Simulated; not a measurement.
Neutral meitnerium, 109 electrons, occupied as [Rn] 5f14 6d7.5 7s1.5 (fractional occupations, a model configuration). Method: Dirac Kohn-Sham, BLYP, spin-unpolarised, spherical densities, finite nucleus; open shells are shared between the two j in proportion to 2j + 1; Fermi nuclear charge, rms radius 6.02 fm (estimated from 0.836 A^(1/3) + 0.57 fm); computed with a radial shooting solver on a logarithmic mesh with Libxc functionals.

Unscreened Slater integrals over Kohn-Sham orbitals (eV). Large and small components are both included.

F0(6d5/2,6d5/2): 11.777
F2(6d5/2,6d5/2): 6.0314
F4(6d5/2,6d5/2): 3.9548
F0(6d5/2,6d3/2): 12.328
F2(6d5/2,6d3/2): 6.3221
G2(6d5/2,6d3/2): 6.2855
G4(6d5/2,6d3/2): 4.1385
F0(6d5/2,7s1/2): 9.9729
G2(6d5/2,7s1/2): 3.8792
F0(6d5/2,6p3/2): 14.017
F2(6d5/2,6p3/2): 6.5807
G1(6d5/2,6p3/2): 7.3536
G3(6d5/2,6p3/2): 4.5794
F0(6d3/2,6d3/2): 12.963
F2(6d3/2,6d3/2): 6.7223
F0(6d3/2,7s1/2): 10.270
G2(6d3/2,7s1/2): 3.4953
F0(6d3/2,6p3/2): 14.973
F2(6d3/2,6p3/2): 7.3942
G1(6d3/2,6p3/2): 8.7476
G3(6d3/2,6p3/2): 5.4432
F0(7s1/2,7s1/2): 9.0006
F0(7s1/2,6p3/2): 11.040
G1(7s1/2,6p3/2): 1.4901
F0(6p3/2,6p3/2): 18.402
F2(6p3/2,6p3/2): 10.060

The run behind this took 0.15 s (wall time) on one thread (processor not recorded).
